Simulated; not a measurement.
Program: an electronic-structure code. Geometries: PBE0-D4/def2-TZVP. ΔE: electronic, gas phase. CBS: MP2 limit from def2 TZ/QZ plus the TZ coupled-cluster correction, frozen cores. This one scheme is used for every species. Functionals use def2-TZVPP. One conformer a species, not always the lowest.

Reaction (substitution at a C–N bond): `NC1(F)O[SiH2]1` + HCl → `FC1(Cl)O[SiH2]1` + NH₃

`NC1(F)O[SiH2]1`:

Z-matrix (Å, degrees):
```
C
F 1 1.382
O 1 1.415 2 109.6
N 1 1.397 2 113.3 3 -128.0
Si 1 1.820 2 119.0 3 67.2
H 4 1.016 1 110.9 2 63.3
H 4 1.011 1 111.4 2 -59.2
H 5 1.477 1 121.5 2 -0.1
H 5 1.478 1 123.0 2 165.1
```

HCl:

```xyz
2

Cl    0.116   -0.152    0.610
H    -0.116    0.152   -0.610
```

`FC1(Cl)O[SiH2]1`:

Cartesian coordinates in Å:
```
F 1.079 1.430 0.839
C 0.051 0.599 0.599
Cl -1.068 0.676 1.954
O -0.541 0.830 -0.643
Si 0.095 -0.738 -0.633
H 1.271 -0.957 -1.497
H -0.886 -1.840 -0.618
```

NH₃:

Cartesian coordinates in Å:
```
N 0.030 -0.253 -0.121
H 0.922 0.206 0.016
H -0.540 0.368 -0.682
H -0.412 -0.321 0.787
```

Question: Is it downhill or uphill in electronic energy at CCSD(T)/CBS, and by how much? (Best estimate.)

Answer: Computed: Uphill: ΔE = +0.27 eV.

Question: What do these levels give: PBE-D4, PBE0-D4, BHLYP-D4, CAM-B3LYP-D4, PBE-QIDH, PBE, BLYP, LC-ωPBE, RPA@PBE/def2-TZVPP, HF/def2-TZVPP, HF/def2-QZVPP, SCS-MP2/def2-QZVPP? (Estimate.)

Answer: The calculation gave: PBE-D4 0.23, PBE0-D4 0.28, BHLYP-D4 0.33, CAM-B3LYP-D4 0.33, PBE-QIDH 0.31, PBE 0.23, BLYP 0.23, LC-ωPBE 0.34, RPA@PBE/def2-TZVPP 0.30, HF/def2-TZVPP 0.40, HF/def2-QZVPP 0.39, SCS-MP2/def2-QZVPP 0.26 eV.

Question: What do rigid-rotor, harmonic-oscillator terms from PBE0-D4/def2-TZVP frequencies (298.15 K, 1 bar) make of the CCSD(T)/CBS value? (An estimate is asked.)

Answer: The calculation gave: ΔZPE = +0.04 eV, ΔH = +0.31 eV, ΔS = 8 J/(mol·K), ΔG = +0.29 eV.

Largest T1 diagnostic among the species: 0.014.

At CCSD(T), def2-SVP lies +0.21 eV from the extrapolated value and def2-TZVPP +0.04 eV. From BLYP to BHLYP (50 % exact exchange), in def2-TZVPP and without D4, ΔE moves by +0.12 eV.

Wall-clock times of runs on species here (2 to 9 atoms): PBE0-D4/def2-TZVPP single point (4 runs), 0.2 to 6 s each; CCSD(T)/def2-SVP single point (4 runs), 0.1 to 7.5 s each; BHLYP-D4/def2-TZVPP single point (4 runs), 0.25 to 5.5 s each; CCSD(T)/def2-QZVPP single point (2 runs), 0.95 to 10 s each; MP2/def2-QZVPP single point (2 runs), 17 to 39 s each; PBE0-D4/def2-TZVP vibrational analysis (4 runs), 1.5 s to 3.3 min each. They ran on 2 threads of various AMD EPYC and Arm Neoverse processors (where recorded). Some hosts were shared with other jobs. The program was a development build.
